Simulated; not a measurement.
Db, 105 electrons, occupied as [Rn] 5f14 6d3 7s2.

All-electron calculation, scalar-relativistic Kohn-Sham, BP86, spin-polarised, spherical densities, point nucleus; open shells are filled with parallel spins first (spin-orbit coupling, left out, can overturn this in heavy ions). Program: a radial shooting solver on a logarithmic mesh with Libxc functionals.

Energy parts (hartree):
total: -39523.1604
kinetic: 50234.0631
electron-nucleus: -103506.3137
Hartree: 14356.8645
exchange-correlation: -607.7741

Orbitals (lengths in bohr, moments of r in powers of bohr; <r^-3> diverges for s and p1/2; r(max) is where P^2 peaks):
orbital  occ.  eigenvalue (hartree)      <r>  <r^-3>    r(max)
1s up       1             -5967.789  0.01100       -  0.006166
1s down     1             -5967.789  0.01100       -  0.006166
2s up       1             -1177.803  0.04617       -   0.03863
2s down     1             -1177.801  0.04617       -   0.03863
2p up       3             -918.7787  0.04520   85570   0.03476
2p down     3             -918.7772  0.04520   85570   0.03476
3s up       1             -309.4670   0.1199       -    0.1108
3s down     1             -309.4666   0.1199       -    0.1108
3p up       3             -239.7298   0.1279   21900    0.1176
3p down     3             -239.7295   0.1279   21900    0.1176
3d up       5             -192.2960   0.1173    2102   0.09690
3d down     5             -192.2951   0.1173    2102   0.09690
4s up       1             -84.86263   0.2566       -    0.2457
4s down     1             -84.86141   0.2566       -    0.2457
4p up       3             -62.27566   0.2835    6166    0.2703
4p down     3             -62.27455   0.2835    6165    0.2703
4d up       5             -44.19745   0.2927   552.5    0.2728
4d down     5             -44.19611   0.2927   552.5    0.2728
4f up       7             -26.52209   0.2806   128.8    0.2316
4f down     7             -26.52088   0.2806   128.8    0.2316
5s up       1             -20.34553   0.5142       -    0.4950
5s down     1             -20.34255   0.5142       -    0.4950
5p up       3             -13.00284   0.5894    1661    0.5604
5p down     3             -13.00041   0.5894    1661    0.5604
5d up       5              -6.65206   0.6747   127.3    0.6209
5d down     5              -6.64974   0.6746   127.3    0.6209
5f up       7              -0.85964   0.9025   17.93    0.7220
5f down     7              -0.85019   0.8967   18.08    0.7216
6s up       1              -3.10435    1.109       -     1.019
6s down     1              -3.08700    1.105       -     1.018
6p up       3              -1.36811    1.420   262.5     1.252
6p down     3              -1.33098    1.409   268.5     1.246
6d up       3              -0.13016    2.516   7.279     1.843
6d down     0              -0.07773    2.662   6.963     1.830
7s up       1              -0.25844    3.069       -     2.611
7s down     1              -0.20994    3.189       -     2.657
7p up       0              -0.05321    4.947   15.22     3.973

The highest occupied level is 6d up at -3.542 eV. For comparison, the ionisation energy in NIST's Atomic Spectra Database is 6.8 eV (theoretical). In exact Kohn-Sham theory the highest level is minus the ionisation energy, but local and semilocal functionals leave it too shallow, through self-interaction and a potential that decays too fast; potentials with the right tail come closer. Summed over all electrons, <r^2> = 86.38 bohr^2, which gives a Langevin (diamagnetic) susceptibility term of -68.4 x 10^-6 cm^3/mol. Spin moment in Bohr magnetons: 3.

Time and hardware: the run behind this took 0.52 s of wall time on one thread (processor not recorded).
